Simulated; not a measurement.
Trial structure: H8NSi3 (intended: SMILES [SiH2]N([SiH3])[SiH3]), torsions set: Si3-N2-Si4-H10 = 60 deg, Si4-N2-Si3-H7 = 0 deg.

```xyz
12

Si    -1.5461     1.1610    -0.0598
N     -0.0942     0.1910    -0.0472
Si    -0.1854    -1.5426    -0.1735
Si     1.4625     0.9358     0.1851
H     -2.3672     0.8075    -1.2148
H     -2.2639     1.0466     1.2103
H      1.1634    -2.0932    -0.0520
H     -0.7528    -1.8410    -1.4860
H     -1.0539    -2.0583     0.8835
H      2.3509     0.6099    -0.9361
H      1.9947     0.3956     1.4389
H      1.2923     2.3877     0.2518
```
Charge 0, spin multiplicity 2.

Task: Where does a relaxation with B3LYP (VWN5)/def2-TZVP, unrestricted take it?

Result: After 15 energy evaluations the energy has fallen by 18.67 kJ/mol and the intended bonds are there. The end point (C1): minimum. The set torsions now read 61, -10°.

Final geometry:
```xyz
12

Si    -1.5588     1.0976    -0.3721
N     -0.1208     0.1449    -0.1032
Si    -0.1733    -1.5866    -0.3529
Si     1.3836     0.9143     0.3466
H     -2.7168     0.1589    -0.3958
H     -1.7315     2.0938     0.7226
H      1.2225    -2.0867    -0.3680
H     -0.8257    -1.9062    -1.6444
H     -0.9194    -2.2663     0.7323
H      2.4216     0.7106    -0.6917
H      1.8928     0.3614     1.6247
H      1.1261     2.3644     0.5021
```

At the end point <S²> = 0.75. Bonds are judged by distance (1.2 times the sum of covalent radii, 1.32 for bridging hydrogen, 1.5 where pieces are held stiffly; atoms across a flat four-ring of two O, N, S or halogen bridges, and doubly bridged s-block atoms, are not joined).
